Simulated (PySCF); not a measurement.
SZn, SMILES [Zn]=[S]. Heavy atoms are numbered as in [Zn:1]=[S:2].

Coordinates come from a B3LYP-D3(BJ)/def2-TZVP optimisation.

Method: r2SCAN/def2-TZVPD run with PySCF.

Mulliken values depend strongly on the basis, most of all with diffuse functions as here. ESP charges are fitted to the potential on shells at 1.4 to 2.0 van der Waals radii. Atomic charges (e), one atom of each kind:

| atom | IAO | Mulliken | meta-Löwdin | ESP fit |
|---|---|---|---|---|
| Zn1 | … | 0.31 | 0.89 | 0.61 |
| S2 | … | -0.31 | -0.89 | -0.61 |

Task: Some entries are withheld; supply them. (The exact figures need the calculation; the answer reports its results.)

Result: 
- Zn1, IAO: 1.05
- S2, IAO: -1.05
